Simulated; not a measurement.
Reaction (ligand exchange at the Al–C bond): `[CH3][Al]([NH2])[Cl]` + NH₃ → `[NH2][Al]([NH2])[Cl]` + CH₄

Computed with an electronic-structure code on PBE0-D4/def2-TZVP structures; ΔE is electronic, products minus reactants. CCSD(T)/CBS adds triple-zeta CCSD(T) − MP2 to the extrapolated MP2 energy (def2 sets, frozen cores). This one scheme is used for every species. Functionals use def2-TZVPP. One conformer a species, not always the lowest.

```tsv
level	ΔE (kJ/mol)	difference from CCSD(T)/CBS
LDA (SPW92)	-79.5	6.6
BLYP-D4	-85.8	0.3
B97M-V	-85.8	0.3
PBE0-D4	-81.0	5.1
r2SCAN0-D4	-87.6	-1.5
ωB97M-V	-84.2	1.9
PBE0	-81.0	5.1
r2SCANh	-87.2	-1.1
LC-ωPBE	-85.9	0.2
RPA@PBE/def2-TZVPP	-84.5	1.6
MP2/def2-SVP	-91.4	-5.3
CCSD/def2-SVP	-90.0	-3.9
SCS-MP2/def2-TZVPP	-90.5	-4.4
CCSD/def2-TZVPP	-88.0	-1.9
HF/def2-QZVPP	-97.7	-11.6
SCS-MP2/def2-QZVPP	-90.7	-4.6
CCSD(T)/CBS	-86.1	0
```

Largest T1 diagnostic among the species: 0.009.

From PBE to PBE0 (25 % exact exchange), in def2-TZVPP and without D4, ΔE moves by −3.4 kJ/mol. In def2-TZVPP, CCSD(T) changes the Hartree–Fock value by +10.8 kJ/mol (the triples alone add +1.7 kJ/mol) and MP2 changes it by +8.4 kJ/mol. Leaving LDA and LC-ωPBE aside and taking each functional with its dispersion term where it has one, the values, not all of them listed here, spread over 14.4 kJ/mol, from BHLYP-D4 to PBE-D4.

CCSD(T)/CBS has its own doubt, a few kJ/mol and more with outer-core shells, so smaller differences from it don't rank the levels.

Wall-clock times of runs on species here (4 to 9 atoms): BLYP-D4/def2-TZVPP single point (4 runs), 0.25 to 2.6 s each; PBE0-D4/def2-TZVP vibrational analysis (4 runs), 1.7 s to 2.3 min each. They ran on 2 to 4 threads of AMD EPYC 7R13 or Arm Neoverse V1 (where recorded). Some hosts were shared, so the times are rough. The program was a development build.
